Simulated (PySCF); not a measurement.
PySCF was given this input:
```python
from pyscf import gto, scf

mol = gto.M(
    atom='''
C     0.008565    0.135754    0.761527
C    -0.006972    0.016243   -0.564634
H     0.020075   -0.917622    1.246065
H    -0.019553    0.919822   -1.202262
H    -0.010080   -0.914179   -1.225161
''',
    basis='def2-sv(p)',
    charge=-1,
    spin=0,
    verbose=4,
)

mf = scf.RHF(mol)
mf = mf.density_fit(auxbasis='def2-universal-jkfit')
mf.kernel()
```

Q: What nuclear repulsion energy does DF-HF/def2-SV(P) (PySCF) give?

A: 27.8459 Eh

Q: Give the HOMO-LUMO gap at the level DF-HF/def2-SV(P).

A: 12.58 eV. The anion's LUMO is unbound and this basis has no diffuse functions, so the gap is largely set by the basis and would shrink with diffuse functions.

Q: Give the Mulliken (on the basis functions themselves) charges in atom order at the level DF-HF/def2-SV(P).

A: C1 -0.47, C2 -0.46, H3 -0.06, H4 0.01, H5 -0.02

Q: What number of basis functions does DF-HF/def2-SV(P) give?

A: 34
